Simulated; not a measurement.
Reactions of aluminium trichloride (monomer) (`[Cl][Al]([Cl])[Cl]`).

Program: an electronic-structure code. Geometries: PBE0-D4/def2-TZVP. ΔE: electronic, gas phase. CCSD(T)/CBS is the MP2 limit (def2-TZVPP, def2-QZVPP) plus CCSD(T) − MP2 in def2-TZVPP, frozen cores. Small cases extrapolate CCSD(T) itself. DFT in def2-TZVPP. B3LYP here is the variant with VWN-RPA as its local correlation; programs differ in this. Open shells (•) are unrestricted, without spin–orbit coupling. Spin–orbit coupling would lower the free atoms: a little for Al, Cl. def2 core potentials past Kr. For Br, I outer-core shells are correlated without core-valence functions, so the limit isn't a true one: a few kJ/mol of doubt a bond, and 10 to 20 or more in all where bonds break to atoms. Scalar relativity is left out up to krypton. Each species was taken in one conformer, which may not be the lowest.

```tsv
reaction	CCSD(T)/CBS(def2) (eV)
`[Cl][Al]([Cl])[Cl]` → `[Cl][Al][Cl]`• + Cl•	5.13
`[Cl][Al]([Cl])[Cl]` + CH₃SH → `C[S][Al]([Cl])[Cl]` + HCl	?
`[Cl][Al]([Cl])[Cl]` + CH₃OH → `C[O][Al]([Cl])[Cl]` + HCl	0.23
`[Cl][Al]([Cl])[Cl]` + H₂S → `[SH][Al]([Cl])[Cl]` + HCl	?
`[Cl][Al]([Cl])[Cl]` + HI → `[Cl][Al]([Cl])[I]` + HCl	0.06
`[Cl][Al]([Cl])[Cl]` → Al• + 3 Cl•	13.60
`[Cl][Al]([Cl])[Cl]` + HBr → `[Cl][Al]([Cl])[Br]` + HCl	-0.01
`[Cl][Al]([Cl])[Cl]` + `CCNC` → `CC[N](C)[Al]([Cl])[Cl]` + HCl	0.64
`[Cl][Al]([Cl])[Cl]` + `CCO` → `CC[O][Al]([Cl])[Cl]` + HCl	0.21
`[Cl][Al]([Cl])[Cl]` + NH₃ → `[NH2][Al]([Cl])[Cl]` + HCl	?
```

Q: Fill in the missing values. (Estimate.)

A: The calculation gave: `[Cl][Al]([Cl])[Cl]` + CH₃SH → `C[S][Al]([Cl])[Cl]` + HCl: +0.48 eV; `[Cl][Al]([Cl])[Cl]` + H₂S → `[SH][Al]([Cl])[Cl]` + HCl: +0.43 eV; `[Cl][Al]([Cl])[Cl]` + NH₃ → `[NH2][Al]([Cl])[Cl]` + HCl: +0.62 eV.

Largest T1 diagnostic: 0.018, for Al•.

Extrapolated directly: `[Cl][Al]([Cl])[Cl]` → Al• + 3 Cl•.

Wall-clock times of runs on species here (2 to 15 atoms): PBE0-D4/def2-TZVPP single point (19 runs), 0.2 to 17 s each on 2 to 4 threads, plus one NVIDIA H100 GPU for one of the runs; PBE0-D4/def2-TZVP vibrational analysis (18 runs), 1.5 s to 4.3 min each on 2 to 4 threads. They ran on various AMD EPYC, Arm Neoverse and Intel Xeon processors (where recorded). Some hosts and some GPUs were shared, so the times are rough. The program was a development build.
